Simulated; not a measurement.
Reactions of GeH$_{4}$OS (`[OH][GeH2][SH]`).

Computed with an electronic-structure code on PBE0-D4/def2-TZVP structures; ΔE is electronic, products minus reactants. CBS: MP2 limit from def2 TZ/QZ plus the TZ coupled-cluster correction, frozen cores. This one scheme is used for every species, atoms too. DFT in def2-TZVPP. Open shells (•) are unrestricted, without spin–orbit coupling. Bonds to Ge, Se are less sure, by a few kJ/mol each and by 10 to 20 or more in all where they break to atoms, as the def2 sets lack core-valence functions. Scalar relativity is left out up to krypton. Each species was taken in one conformer, which may not be the lowest.

| reaction | CCSD(T)/CBS(def2) (kcal/mol) |
| --- | --- |
| `[OH][GeH2][SH]` + fluoromethane → `F[CH2][GeH2][SH]` + H₂O | ? |
| `[OH][GeH2][SH]` + `N[SiH](O)Cl` → `[OH][GeH2][NH][SiH](O)Cl` + H₂S | 4.1 |
| `[OH][GeH2][SH]` + silanol → `[SiH3][O][GeH2][SH]` + H₂O | -4.6 |
| `[OH][GeH2][SH]` + `N[SiH](O)O` → `[OH][GeH2][NH][SiH](O)O` + H₂S | ? |
| `[OH][GeH2][SH]` + `O[SiH](O)O` → `[OH][GeH2][O][SiH](O)O` + H₂S | -2.5 |
| `[OH][GeH2][SH]` + `NCF` → `[OH][GeH2][NH]CF` + H₂S | ? |
| `[OH][GeH2][SH]` + H• → `[OH][GeH2][S]`• + H₂ | -14.8 |
| `[OH][GeH2][SH]` + `O[SiH2]O` → `O[SiH2][O][GeH2][OH]` + H₂S | -0.3 |
| `[OH][GeH2][SH]` + `FB[SeH]` → `[OH][GeH]([SH])[SeH]` + `BF` | 2.0 |
| `[OH][GeH2][SH]` + `F[SiH2]C(F)Cl` → `[OH][GeH]([F])[SH]` + `FC([SiH3])Cl` | 13.7 |

Task: Fill in the missing values. (Best estimate.)

Result: the program gave: `[OH][GeH2][SH]` + fluoromethane → `F[CH2][GeH2][SH]` + H₂O: +13.4 kcal/mol; `[OH][GeH2][SH]` + `N[SiH](O)O` → `[OH][GeH2][NH][SiH](O)O` + H₂S: +3.4 kcal/mol; `[OH][GeH2][SH]` + `NCF` → `[OH][GeH2][NH]CF` + H₂S: +7.9 kcal/mol.

Largest T1 diagnostic: 0.013, for `[OH][GeH2][S]`•.

Wall times of runs on species here (2 to 13 atoms): PBE0-D4/def2-TZVPP single point (25 runs), 0.05 to 12 s each on 2 to 4 threads, plus one NVIDIA H100 GPU for 3 of the runs; PBE0-D4/def2-TZVP vibrational analysis (19 runs), 0.15 s to 3.1 min each on 2 to 4 threads. They ran on various AMD EPYC and Arm Neoverse processors (where recorded). Some hosts and some GPUs were shared with other jobs. The program was a development build.
